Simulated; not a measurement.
Exchange energies: the exact (Fock) value of the Kohn-Sham orbitals and density-functional approximations, as 100 (|E| - |E exact|)/|E exact|, negative where the magnitude is too small. Species: Rb4+ [Ar] 3d10 4s2 4p3; Rg [Rn] 5f14 6d10 7s1; Fr86+ 1s1; Ra [Rn] 7s2; Th4+ [Rn]. Calculated with a radial shooting solver on a logarithmic mesh with Libxc functionals: non-relativistic Kohn-Sham, exchange-only LDA, spin-polarised, spherical densities, point nucleus. Every spin shell is full or empty, so the densities are truly spherical. Functionals are evaluated on that one density, not self-consistently.

functional           Rb4+        Rg     Fr86+        Ra      Th4+
exact (hartree)  -96.3790  -586.687  -27.1700  -401.127  -414.569
LDA                 -5.50     -3.29    -14.23     -3.68     -3.66
PBE                 -0.40     -0.35     -2.09     -0.37     -0.38
revPBE              -0.21     -0.28     -0.63     -0.29     -0.30
RPBE                -0.14     -0.26     -0.42     -0.26     -0.27
OPTX                +0.94     +2.25     -0.61     +1.96     +1.98
WC                  -0.95     -0.56     -4.04     -0.63     -0.63
EV93                +0.02     -0.61     +3.69     -0.58     -0.59
APBE                +0.43     +0.16     -0.56     +0.19     +0.18
revTPSS             -0.80     -0.89     0.00     -0.93     -0.93
SCAN                +0.25     -0.05     0.00     +0.01     0.00
MVS                 +0.04     0.00     0.00     +0.02     +0.02

Time and hardware: 5 timed runs behind this needed 0.07 to 0.53 s of wall time each (median 0.42 s), on one thread (processor not recorded).
